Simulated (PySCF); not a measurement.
AlCl₂FH₂O, neutral, multiplicity 1. Atoms are numbered in the order given.

```xyz
7

Al     0.2644    -0.0915    -0.0569
F      1.7467    -0.8730    -0.0575
Cl    -0.2505     0.9755     1.6919
Cl    -0.4537     0.6098    -1.8925
O     -0.7354    -1.7236     0.3752
H     -1.1796    -1.6384     1.2346
H     -0.1235    -2.4759     0.4303
```

The structure is a stationary point at ωB97X-D3(BJ)/def2-SVP.

Method: ωB97X-D3(BJ)/def2-SVP (PySCF).

Frequencies are harmonic and unscaled.

Computed normal modes with their intensities:
```tsv
mode	ν (cm⁻¹)	IR (km/mol)	Raman (Å⁴/amu)	depolarisation	moving atoms (share of kinetic energy)
1	121	1.9	0.5	0.73	Cl 37 %, O 31 %, F 19 %, H 12 %
2	135	7.6	0.5	0.73	O 45 %, Cl 26 %, H 13 %, F 13 %
3	160	8.0	1.5	0.69	Cl 43 %, Al 21 %, F 17 %, H 10 %, O 9 %
4	200	20.1	1.5	0.73	F 37 %, Cl 30 %, H 22 %, Al 9 %
5	229	62.8	0.9	0.73	H 22 %, Al 22 %, F 22 %, Cl 17 %, O 17 %
6	247	79.2	0.8	0.70	H 63 %, F 20 %
7	424	10.3	4.2	0.06	Cl 56 %, O 16 %, F 11 %, H 9 %, Al 8 %
8	482	103.5	0.4	0.46	Al 48 %, O 34 %, Cl 12 %
9	509	220.9	1.6	0.11	H 58 %, O 22 %, Cl 11 %
10	620	172.1	1.6	0.60	Al 42 %, H 28 %, Cl 19 %
11	689	133.8	1.9	0.72	H 60 %, Al 21 %, O 9 %
12	873	153.1	0.4	0.05	Al 48 %, F 47 %
13	1600	112.6	3.6	0.75	H 92 %
14	3784	108.5	52.5	0.09	H 96 %
15	3874	217.0	23.1	0.74	H 93 %
```
